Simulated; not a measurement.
A geometry optimisation of C2H4BrCu with PBE0-D3(BJ)/def2-SVP

The starting geometry of this gas-phase triplet was optimised with GFN2-xTB.

```csv
atom,x (Å),y (Å),z (Å)
C,-0.6574,0.5159,1.0513
C,0.3926,-0.3404,0.5005
Br,0.6285,-0.0898,-3.7438
Cu,0.5920,-0.2969,-1.4862
H,-0.8295,0.5445,2.1152
H,-1.3063,1.1119,0.4357
H,0.2150,-1.3965,0.7882
H,1.3762,-0.0643,0.9310
```

**Question.** Predict what it relaxes into with PBE0-D3(BJ)/def2-SVP.

**Answer.** It keeps its bonds.

The energy falls by 0.19 eV over 15 steps:

```
step  E − E(last) (eV)
   1             0.195
   3             0.046
   4             0.033
   6             0.008
   7             0.003
   9             0.002
  10             0.001
  12             0.000
  13             0.000
  15             0.000
```

Final geometry (Å):

```xyz
8

C    -0.6282    0.5375    0.9008
C     0.4368   -0.4076    0.5539
Br    0.1604    0.0433   -3.3657
Cu    0.9759   -0.2536   -1.2982
H    -0.9166    0.6896    1.9485
H    -1.2333    1.0430    0.1416
H     0.1877   -1.4763    0.7013
H     1.4287   -0.1914    1.0097
```

Frequencies at the end are all real (lowest 35 cm⁻¹). Open shells are spin-unrestricted. The triplet needn't be the ground state. Run with an electronic-structure code, 5.9 min on 2 threads of AMD EPYC (Zen 3), with other jobs on the host.
